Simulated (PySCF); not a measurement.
PySCF input file for germylsilane cation (GeH₆Si), SMILES [GeH3][SiH3] (connectivity only; charge and spin as stated), charge +1, multiplicity 2, PBE/def2-TZVPD. Coordinates come from a B3LYP-D3(BJ)/def2-TZVP optimisation. The multiplicity is an assumed one; other spin states were not compared.

```python
import numpy as np
from pyscf import gto, scf, dft, lo
from pyscf.data import radii
from pyscf.prop.polarizability import uks as pol

mol = gto.M(
    atom='''
    Si    0.00000000   -0.00000000    1.89678640
    Ge    0.00000000   -0.00000000   -0.92239939
    H     0.00000000   -1.45635552    2.10150667
    H     1.26124087    0.72817777    2.10150666
    H    -1.26124088    0.72817776    2.10150667
    H    -1.31076789   -0.75677219   -1.11424968
    H    -0.00000001    1.51354439   -1.11424968
    H     1.31076789   -0.75677218   -1.11424968
    ''',
    basis='def2-TZVPD',
    charge=1,
    spin=1,
    max_memory=1600,
    verbose=4,
)
mf = dft.UKS(mol, xc='pbe').density_fit(auxbasis='def2-universal-jkfit')
mf.grids.level = 3
mf.conv_tol = 1e-10
mf.max_cycle = 100
mf.kernel()
fine, coarse = mf.grids, dft.Grids(mol).set(level=1).build(with_non0tab=True)
for _ in range(3):  # follow internal instabilities
    mf.grids = coarse
    mo, _, stable, _ = mf.stability(return_status=True, nroots=4)
    mf.grids = fine
    if stable:
        break
    mf.kernel(mf.make_rdm1(mo, mf.mo_occ))
mf.analyze()

# [left out here: the lines that compute and print the populations, bond orders and multipoles]
```

Output:

```
PySCF version 2.14.0

[INPUT] verbose = 4
[INPUT] num. atoms = 8
[INPUT] num. electrons = 51
[INPUT] charge = 1
[INPUT] spin (= nelec alpha-beta = 2S) = 1
[INPUT] symmetry False subgroup None
[INPUT] Mole.unit = angstrom
[INPUT] Symbol           X                Y                Z      unit          X                Y                Z       unit  Magmom
[INPUT]  1 Si     0.000000000000   0.000000000000   1.896786400000 AA    0.000000000000   0.000000000000   3.584406812800 Bohr   0.0
[INPUT]  2 Ge     0.000000000000   0.000000000000  -0.922399390000 AA    0.000000000000   0.000000000000  -1.743082224566 Bohr   0.0
[INPUT]  3 H      0.000000000000  -1.456355520000   2.101506670000 AA    0.000000000000  -2.752113072799   3.971272055247 Bohr   0.0
[INPUT]  4 H      1.261240870000   0.728177770000   2.101506660000 AA    2.383399821408   1.376056555297   3.971272036349 Bohr   0.0
[INPUT]  5 H     -1.261240880000   0.728177760000   2.101506670000 AA   -2.383399840305   1.376056536399   3.971272055247 Bohr   0.0
[INPUT]  6 H     -1.310767890000  -0.756772190000  -1.114249680000 AA   -2.476992324974  -1.430092177787  -2.105626729584 Bohr   0.0
[INPUT]  7 H     -0.000000010000   1.513544390000  -1.114249680000 AA   -0.000000018897   2.860184374472  -2.105626729584 Bohr   0.0
[INPUT]  8 H      1.310767890000  -0.756772180000  -1.114249680000 AA    2.476992324974  -1.430092158890  -2.105626729584 Bohr   0.0

nuclear repulsion = 156.727178163913
number of shells = 63
number of NR pGTOs = 241
number of NR cGTOs = 151
basis = def2-TZVPD
ecp = {}


[settings echo left out]
init E= -2368.69611516956
  alpha nocc = 26  HOMO = -0.228592935510415  LUMO = -0.0697236991774268
  beta  nocc = 25  HOMO = -0.341497815437765  LUMO = -0.228592935510417

WARN: HOMO -0.228592935510415 >= LUMO -0.228592935510417

cycle= 1 E= -2369.19965260504  delta_E= -0.504  |g|= 0.633  |ddm|= 1.47
  alpha nocc = 26  HOMO = -0.505936217271641  LUMO = -0.287163579383186
  beta  nocc = 25  HOMO = -0.540696464124865  LUMO = -0.462980348448138
  HOMO = -0.505936217272  LUMO = -0.462980348448  gap/eV = 1.16889
cycle= 2 E= -2369.14193533544  delta_E= 0.0577  |g|= 0.868  |ddm|= 0.872
  alpha nocc = 26  HOMO = -0.458330861860851  LUMO = -0.249007002110019
  beta  nocc = 25  HOMO = -0.519720429148429  LUMO = -0.413129944010777
  HOMO = -0.458330861861  LUMO = -0.413129944011  gap/eV = 1.22998
cycle= 3 E= -2369.26993468744  delta_E= -0.128  |g|= 0.0297  |ddm|= 0.528
  alpha nocc = 26  HOMO = -0.454376708623016  LUMO = -0.243400245899229
  beta  nocc = 25  HOMO = -0.518620092019287  LUMO = -0.406978212207926
  HOMO = -0.454376708623  LUMO = -0.406978212208  gap/eV = 1.28978
cycle= 4 E= -2369.27024545148  delta_E= -0.000311  |g|= 0.0144  |ddm|= 0.0509
  alpha nocc = 26  HOMO = -0.455781858360119  LUMO = -0.244249108385389
  beta  nocc = 25  HOMO = -0.518700264589664  LUMO = -0.40707769165474
  HOMO = -0.45578185836  LUMO = -0.407077691655  gap/eV = 1.32531
cycle= 5 E= -2369.27035485518  delta_E= -0.000109  |g|= 0.0019  |ddm|= 0.0192
  alpha nocc = 26  HOMO = -0.455788352388298  LUMO = -0.244261243933932
  beta  nocc = 25  HOMO = -0.518848442020093  LUMO = -0.406873415335532
  HOMO = -0.455788352388  LUMO = -0.406873415336  gap/eV = 1.33104
cycle= 6 E= -2369.27035748683  delta_E= -2.63e-06  |g|= 0.000631  |ddm|= 0.00286
  alpha nocc = 26  HOMO = -0.455954807184604  LUMO = -0.244282627727722
  beta  nocc = 25  HOMO = -0.518897819576956  LUMO = -0.406914344075922
  HOMO = -0.455954807185  LUMO = -0.406914344076  gap/eV = 1.33446
cycle= 7 E= -2369.27035777014  delta_E= -2.83e-07  |g|= 0.000167  |ddm|= 0.000831
  alpha nocc = 26  HOMO = -0.455916223053059  LUMO = -0.244254861921364
  beta  nocc = 25  HOMO = -0.518877255071622  LUMO = -0.406864700974856
  HOMO = -0.455916223053  LUMO = -0.406864700975  gap/eV = 1.33476
cycle= 8 E= -2369.27035779343  delta_E= -2.33e-08  |g|= 4.44e-05  |ddm|= 0.000255
  alpha nocc = 26  HOMO = -0.45592144207699  LUMO = -0.244252843073207
  beta  nocc = 25  HOMO = -0.518882596357904  LUMO = -0.406866335046383
  HOMO = -0.455921442077  LUMO = -0.406866335046  gap/eV = 1.33486
cycle= 9 E= -2369.27035779522  delta_E= -1.79e-09  |g|= 9.77e-06  |ddm|= 7.11e-05
  alpha nocc = 26  HOMO = -0.455921126366114  LUMO = -0.244252301261779
  beta  nocc = 25  HOMO = -0.518882860693265  LUMO = -0.406865845406776
  HOMO = -0.455921126366  LUMO = -0.406865845407  gap/eV = 1.33486
cycle= 10 E= -2369.27035779532  delta_E= -1.03e-10  |g|= 1.57e-06  |ddm|= 2.02e-05
  alpha nocc = 26  HOMO = -0.455921244064625  LUMO = -0.244252131842456
  beta  nocc = 25  HOMO = -0.518882951972981  LUMO = -0.406866111924899
  HOMO = -0.455921244065  LUMO = -0.406866111925  gap/eV = 1.33486
cycle= 11 E= -2369.27035779532  delta_E= 1.36e-12  |g|= 2.08e-07  |ddm|= 4.64e-06
  alpha nocc = 26  HOMO = -0.45592122728574  LUMO = -0.244252129355024
  beta  nocc = 25  HOMO = -0.518882987061817  LUMO = -0.406866118266374
  HOMO = -0.455921227286  LUMO = -0.406866118266  gap/eV = 1.33486
[...]
pop of  0 Si 3py       0.44791 | 0.43926
pop of  0 Si 3pz       0.46118 | 0.02030
pop of  0 Si 4px       0.00689 | 0.00682
pop of  0 Si 4py       0.00689 | 0.00682
pop of  0 Si 4pz       0.00309 | 0.00098
pop of  0 Si 5px       0.00015 | 0.00017
pop of  0 Si 5py       0.00015 | 0.00017
pop of  0 Si 5pz       0.00021 | 0.00004
pop of  0 Si 6px       0.00003 | 0.00003
pop of  0 Si 6py       0.00003 | 0.00003
pop of  0 Si 6pz       0.00001 | 0.00000
pop of  0 Si 3dxy      0.00353 | 0.00352
pop of  0 Si 3dyz      0.00011 | 0.00004
pop of  0 Si 3dz^2     0.00845 | 0.00085
pop of  0 Si 3dxz      0.00011 | 0.00004
pop of  0 Si 3dx2-y2    0.00353 | 0.00352
pop of  0 Si 4dxy      0.00103 | 0.00106
pop of  0 Si 4dyz      0.00063 | 0.00063
pop of  0 Si 4dz^2     0.00051 | 0.00074
pop of  0 Si 4dxz      0.00063 | 0.00063
pop of  0 Si 4dx2-y2    0.00103 | 0.00106
pop of  0 Si 5dxy      0.00006 | 0.00006
pop of  0 Si 5dyz      0.00027 | 0.00019
pop of  0 Si 5dz^2     0.00002 | 0.00001
pop of  0 Si 5dxz      0.00027 | 0.00019
pop of  0 Si 5dx2-y2    0.00006 | 0.00006
pop of  0 Si 4f-3      0.00091 | 0.00058
pop of  0 Si 4f-2      0.00000 | 0.00000
pop of  0 Si 4f-1      0.00003 | 0.00003
pop of  0 Si 4f+0      0.00072 | 0.00011
pop of  0 Si 4f+1      0.00003 | 0.00003
pop of  0 Si 4f+2      0.00000 | 0.00000
pop of  0 Si 4f+3      0.00000 | 0.00000
pop of  1 Ge 1s        0.99999 | 0.99999
pop of  1 Ge 2s        0.99982 | 0.99982
pop of  1 Ge 3s        0.99945 | 0.99944
pop of  1 Ge 4s        0.64280 | 0.62969
pop of  1 Ge 5s        0.00266 | 0.00248
pop of  1 Ge 6s        0.00061 | 0.00052
pop of  1 Ge 7s        0.00015 | 0.00012
pop of  1 Ge 2px       0.99997 | 0.99997
pop of  1 Ge 2py       0.99997 | 0.99997
pop of  1 Ge 2pz       0.99997 | 0.99997
pop of  1 Ge 3px       0.99991 | 0.99991
pop of  1 Ge 3py       0.99991 | 0.99991
pop of  1 Ge 3pz       0.99990 | 0.99988
pop of  1 Ge 4px       0.45700 | 0.44944
pop of  1 Ge 4py       0.45700 | 0.44944
pop of  1 Ge 4pz       0.45683 | 0.02022
pop of  1 Ge 5px       0.00594 | 0.00601
pop of  1 Ge 5py       0.00594 | 0.00601
pop of  1 Ge 5pz       0.00234 | 0.00080
pop of  1 Ge 6px       0.00016 | 0.00014
pop of  1 Ge 6py       0.00016 | 0.00014
pop of  1 Ge 6pz       0.00016 | 0.00006
pop of  1 Ge 3dxy      0.99933 | 0.99936
pop of  1 Ge 3dyz      0.99956 | 0.99966
pop of  1 Ge 3dz^2     0.99930 | 0.99940
pop of  1 Ge 3dxz      0.99956 | 0.99966
pop of  1 Ge 3dx2-y2    0.99933 | 0.99936
pop of  1 Ge 4dxy      0.00155 | 0.00153
pop of  1 Ge 4dyz      0.00030 | 0.00020
pop of  1 Ge 4dz^2     0.00272 | 0.00038
pop of  1 Ge 4dxz      0.00030 | 0.00020
pop of  1 Ge 4dx2-y2    0.00155 | 0.00153
pop of  1 Ge 5dxy      0.00045 | 0.00042
pop of  1 Ge 5dyz      0.00016 | 0.00015
pop of  1 Ge 5dz^2     0.00251 | 0.00008
pop of  1 Ge 5dxz      0.00016 | 0.00015
pop of  1 Ge 5dx2-y2    0.00045 | 0.00042
pop of  1 Ge 6dxy      0.00028 | 0.00028
pop of  1 Ge 6dyz      0.00018 | 0.00017
pop of  1 Ge 6dz^2     0.00027 | 0.00035
pop of  1 Ge 6dxz      0.00018 | 0.00017
pop of  1 Ge 6dx2-y2    0.00028 | 0.00028
pop of  1 Ge 7dxy      0.00008 | 0.00008
pop of  1 Ge 7dyz      0.00033 | 0.00029
pop of  1 Ge 7dz^2     0.00013 | 0.00018
pop of  1 Ge 7dxz      0.00033 | 0.00029
pop of  1 Ge 7dx2-y2    0.00008 | 0.00008
pop of  1 Ge 4f-3      0.00084 | 0.00074
pop of  1 Ge 4f-2      0.00001 | 0.00001
pop of  1 Ge 4f-1      0.00002 | 0.00010
pop of  1 Ge 4f+0      0.00056 | 0.00011
pop of  1 Ge 4f+1      0.00002 | 0.00010
pop of  1 Ge 4f+2      0.00001 | 0.00001
pop of  1 Ge 4f+3      0.00000 | 0.00000
pop of  2 H 1s        0.49257 | 0.48876
pop of  2 H 2s        0.00331 | 0.00327
pop of  2 H 3s        0.00031 | 0.00019
pop of  2 H 2px       0.00042 | 0.00040
pop of  2 H 2py       0.00238 | 0.00235
pop of  2 H 2pz       0.00019 | 0.00014
pop of  2 H 3px       0.00077 | 0.00074
pop of  2 H 3py       0.00024 | 0.00008
pop of  2 H 3pz       0.00049 | 0.00010
pop of  3 H 1s        0.49256 | 0.48876
pop of  3 H 2s        0.00331 | 0.00327
pop of  3 H 3s        0.00031 | 0.00019
pop of  3 H 2px       0.00189 | 0.00186
pop of  3 H 2py       0.00091 | 0.00089
pop of  3 H 2pz       0.00019 | 0.00014
pop of  3 H 3px       0.00037 | 0.00024
pop of  3 H 3py       0.00064 | 0.00057
pop of  3 H 3pz       0.00049 | 0.00010
pop of  4 H 1s        0.49256 | 0.48876
pop of  4 H 2s        0.00331 | 0.00327
pop of  4 H 3s        0.00031 | 0.00019
pop of  4 H 2px       0.00189 | 0.00186
pop of  4 H 2py       0.00091 | 0.00089
pop of  4 H 2pz       0.00019 | 0.00014
pop of  4 H 3px       0.00037 | 0.00024
pop of  4 H 3py       0.00064 | 0.00057
pop of  4 H 3pz       0.00049 | 0.00010
pop of  5 H 1s        0.47660 | 0.47034
pop of  5 H 2s        0.00315 | 0.00303
pop of  5 H 3s        0.00030 | 0.00022
pop of  5 H 2px       0.00127 | 0.00123
pop of  5 H 2py       0.00060 | 0.00057
pop of  5 H 2pz       0.00016 | 0.00013
pop of  5 H 3px       0.00031 | 0.00022
pop of  5 H 3py       0.00062 | 0.00056
pop of  5 H 3pz       0.00054 | 0.00011
pop of  6 H 1s        0.47660 | 0.47034
pop of  6 H 2s        0.00315 | 0.00303
pop of  6 H 3s        0.00030 | 0.00022
pop of  6 H 2px       0.00026 | 0.00024
pop of  6 H 2py       0.00161 | 0.00156
pop of  6 H 2pz       0.00016 | 0.00013
pop of  6 H 3px       0.00077 | 0.00073
pop of  6 H 3py       0.00016 | 0.00005
pop of  6 H 3pz       0.00054 | 0.00011
pop of  7 H 1s        0.47660 | 0.47034
pop of  7 H 2s        0.00315 | 0.00303
pop of  7 H 3s        0.00030 | 0.00022
pop of  7 H 2px       0.00127 | 0.00123
pop of  7 H 2py       0.00060 | 0.00057
pop of  7 H 2pz       0.00016 | 0.00013
pop of  7 H 3px       0.00031 | 0.00022
pop of  7 H 3py       0.00062 | 0.00056
pop of  7 H 3pz       0.00054 | 0.00011
In total            26.00000 | 25.00000
 [note: PySCF takes these on meta-Lowdin orbitals]
 ** Mulliken atomic charges   ( Nelec_alpha | Nelec_beta ) **
charge of  0Si =      0.48118  (     7.00583      6.51299 )
charge of  1Ge =      0.38883  (    16.04148     15.56970 )
charge of  2H =      0.00330  (     0.50068      0.49602 )
charge of  3H =      0.00330  (     0.50068      0.49602 )
charge of  4H =      0.00330  (     0.50068      0.49602 )
charge of  5H =      0.04003  (     0.48355      0.47642 )
charge of  6H =      0.04003  (     0.48355      0.47642 )
charge of  7H =      0.04003  (     0.48355      0.47642 )

WARN: System has nonzero charge 1; the dipole moment is origin-dependent.
Location of origin: [0. 0. 0.]

Dipole moment(X, Y, Z, Debye):  0.00000, -0.00000,  2.08508
Mulliken charges [0.1469 0.0085 0.1137 0.1137 0.1137 0.1678 0.1678 0.1678] spin [ 0.5175  0.5021  0.0089  0.0089  0.0089 -0.0154 -0.0154 -0.0154]
lowdin charges [ 0.7042  0.8486 -0.0843 -0.0843 -0.0843 -0.0999 -0.0999 -0.0999] spin [0.4156 0.377  0.0342 0.0342 0.0342 0.0349 0.0349 0.0349]
meta_lowdin charges [0.4812 0.3888 0.0033 0.0033 0.0033 0.04   0.04   0.04  ] spin [0.4928 0.4718 0.0047 0.0047 0.0047 0.0071 0.0071 0.0071]
bond order Si1-Ge2: Mayer 0.593, Wiberg (Lowdin) 0.641
bond order Si1-H3: Mayer 0.883, Wiberg (Lowdin) 0.980
bond order Si1-H4: Mayer 0.883, Wiberg (Lowdin) 0.980
bond order H3-H4: Mayer 0.024, Wiberg (Lowdin) 0.125
bond order Si1-H5: Mayer 0.883, Wiberg (Lowdin) 0.980
bond order H3-H5: Mayer 0.024, Wiberg (Lowdin) 0.125
bond order H4-H5: Mayer 0.024, Wiberg (Lowdin) 0.125
bond order Ge2-H6: Mayer 0.861, Wiberg (Lowdin) 0.972
bond order Ge2-H7: Mayer 0.861, Wiberg (Lowdin) 0.972
bond order H6-H7: Mayer 0.033, Wiberg (Lowdin) 0.131
bond order Ge2-H8: Mayer 0.861, Wiberg (Lowdin) 0.972
bond order H6-H8: Mayer 0.033, Wiberg (Lowdin) 0.131
bond order H7-H8: Mayer 0.033, Wiberg (Lowdin) 0.131
dipole / D [ 0.     -0.      2.0851] traceless quadrupole (Buckingham) / D A [[-7.4226  0.      0.    ]
 [ 0.     -7.4226 -0.    ]
 [ 0.     -0.     14.8452]]
ESP charges [0.4286 0.4275 0.0181 0.0183 0.0183 0.0293 0.0305 0.0293]
Isotropic polarizability 60.4376946779
Polarizability anisotropy 24.1935473675
```

The run converged.

Cost: about 4 core-minutes (a rough figure).
